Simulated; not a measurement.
Values are calculated unless marked as measured or tabulated.
All-electron atom: the uranium ion U+ in [Rn] 5f3 7s1 6d1 (not the ground configuration).

Code: a radial shooting solver on a logarithmic mesh with Libxc functionals. Model: Dirac Kohn-Sham, PBE, spin-unpolarised, spherical densities, point nucleus; open shells are shared between the two j in proportion to 2j + 1.

Energy parts (eV):
| part | energy |
|---|---|
| total | -764167.17 |
| kinetic | 937904.40 |
| electron-nucleus | -1973489.29 |
| Hartree | 284438.89 |
| exchange-correlation | -13021.16 |

Orbitals (lengths in bohr, moments of r in powers of bohr; <r^-3> diverges for s and p1/2):
orbital     occ.  eigenvalue (eV)      <r^2>  <r^-3>      <r>
1s1/2          2        -115841.3  0.0002613       -  0.01364
2s1/2          2        -21638.13   0.003852       -  0.05649
2p1/2          2        -20858.97   0.002656       -  0.04576
2p3/2          4        -17029.12   0.003822   35330  0.05599
3s1/2          2        -5466.132    0.02492       -   0.1471
3p1/2          2        -5113.359    0.02240       -   0.1382
3p3/2          4        -4230.873    0.02853    8762   0.1566
3d3/2          4        -3674.859    0.02141    1559   0.1351
3d5/2          6        -3495.941    0.02304    1200   0.1405
4s1/2          2        -1397.145     0.1157       -   0.3199
4p1/2          2        -1238.456     0.1155       -   0.3183
4p3/2          4        -1008.406     0.1430    2310   0.3548
4d3/2          4        -756.4509     0.1425   385.4   0.3517
4d5/2          6        -714.1716     0.1513   288.7   0.3626
4f5/2          6        -383.1486     0.1453   71.15   0.3521
4f7/2          8        -372.1361     0.1496   66.59   0.3575
5s1/2          2        -314.8391     0.4984       -   0.6677
5p1/2          2        -253.3769     0.5424       -   0.6950
5p3/2          4        -199.0225     0.6725   543.7   0.7741
5d3/2          4        -109.3176     0.8562   74.76   0.8682
5d5/2          6        -101.2627     0.9127   55.21   0.8963
6s1/2          2         -53.6630      2.428       -    1.474
6p1/2          2         -35.9638      3.060       -    1.650
6p3/2          4         -27.0877      4.005   84.98    1.886
5f5/2    1.28571          -9.7196      2.656   5.753    1.459
7s1/2          1          -9.2916      15.88       -    3.767
5f7/2    1.71429          -8.8827      2.850   5.206    1.507
6d3/2        0.4          -8.2270      9.669   5.621    2.882
6d5/2        0.6          -7.6408      10.66   3.946    3.026

The highest occupied level is 6d5/2 at -7.641 eV. The density falls to 0.001 e/bohr^3 at r = 4.79 bohr.

The calculation behind this needed 0.27 s of wall time on one thread (processor not recorded).
